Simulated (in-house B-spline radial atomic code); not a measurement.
Ionisation energies along the 27-electron series, configuration 1s2 2s2 2p6 3s2 3p6 3d3/2(4) 3d5/2(5), as differences of self-consistent energies. Dirac energy differences include first-order Breit, QED and recoil terms. NIST's values go from ground level to ground level; the uncertainty of those that are theory runs from under 0.1 % in few-electron ions to several per cent in heavy many-electron ones. Computed with a B-spline radial code for spherical atoms: Dirac-Hartree-Fock, jj configuration that fills j = l - 1/2 first, finite nuclei.

A number in brackets counts the electrons of a j subshell.

```
  ion     configuration after  ionisation energy (eV)  IE/(q+1)² (eV)  -ε less Coulomb ΔSCF (eV)  Breit and QED recoil part (eV)  tabulated value (eV)    tabulated kind  computed minus tabulated (eV)
Pb55+  [Ar] 3d3/2(4) 3d5/2(4)                  5560.8          1.7732                     3.5704                         -4.3273                  5555  tabulated theory                              6
Bi56+  [Ar] 3d3/2(4) 3d5/2(4)                  5747.2          1.7689                     3.5694                         -4.5542                  5740  tabulated theory                              7
Po57+  [Ar] 3d3/2(4) 3d5/2(4)                  5936.6          1.7648                     3.5683                         -4.7886                  5930  tabulated theory                              7
At58+  [Ar] 3d3/2(4) 3d5/2(4)                  6129.1          1.7607                     3.5671                         -5.0308                  6122  tabulated theory                              7
Rn59+  [Ar] 3d3/2(4) 3d5/2(4)                  6324.7          1.7569                     3.5658                         -5.2807                  6318  tabulated theory                              7
Fr60+  [Ar] 3d3/2(4) 3d5/2(4)                  6523.3          1.7531                     3.5645                         -5.5388                  6516  tabulated theory                              7
Ra61+  [Ar] 3d3/2(4) 3d5/2(4)                  6725.0          1.7495                     3.5631                         -5.8049                  6718  tabulated theory                              7
Ac62+  [Ar] 3d3/2(4) 3d5/2(4)                       ?               ?                          ?                               ?                     ?  tabulated theory                              ?
Th63+  [Ar] 3d3/2(4) 3d5/2(4)                       ?               ?                          ?                               ?                     ?  tabulated theory                              ?
Pa64+  [Ar] 3d3/2(4) 3d5/2(4)                  7348.3          1.7392                     3.5584                         -6.6532                  7341  tabulated theory                              7
 U65+  [Ar] 3d3/2(4) 3d5/2(4)                  7562.2           1.736                     3.5567                         -6.9531                  7550  tabulated theory                             12
Np66+  [Ar] 3d3/2(4) 3d5/2(4)                  7779.2          1.7329                     3.5548                         -7.2616                  7770  tabulated theory                              9
Pu67+  [Ar] 3d3/2(4) 3d5/2(4)                       ?               ?                          ?                               ?                     ?  tabulated theory                              ?
Am68+  [Ar] 3d3/2(4) 3d5/2(4)                  8222.3           1.727                     3.5508                         -7.9056                  8210  tabulated theory                             12
Cm69+  [Ar] 3d3/2(4) 3d5/2(4)                  8448.5          1.7242                     3.5487                         -8.2411                  8440  tabulated theory                              8
Bk70+  [Ar] 3d3/2(4) 3d5/2(4)                  8677.7          1.7214                     3.5464                         -8.5859                  8670  tabulated theory                              8
Cf71+  [Ar] 3d3/2(4) 3d5/2(4)                  8910.0          1.7187                     3.5441                         -8.9401                  8900  tabulated theory                             10
```

**Question.** Fill in the row of Ac62+.

**Answer.** ionisation energy (eV): 6929.7; IE/(q+1)² (eV): 1.746; -ε less Coulomb ΔSCF (eV): 3.5616; Breit and QED recoil part (eV): -6.0792; tabulated value (eV): 6923; computed minus tabulated (eV): 7.

**Question.** Fill in the row of Th63+.

**Answer.** ionisation energy (eV): 7137.5; IE/(q+1)² (eV): 1.7425; -ε less Coulomb ΔSCF (eV): 3.5601; Breit and QED recoil part (eV): -6.362; tabulated value (eV): 7130; computed minus tabulated (eV): 7.

**Question.** Fill in the row of Pu67+.

**Answer.** ionisation energy (eV): 7999.2; IE/(q+1)² (eV): 1.7299; -ε less Coulomb ΔSCF (eV): 3.5529; Breit and QED recoil part (eV): -7.5791; tabulated value (eV): 7990; computed minus tabulated (eV): 9.

Run times: 34 timed runs behind this needed 0.24 to 1.5 s of wall time each (median 0.4 s), on one thread (processor not recorded).
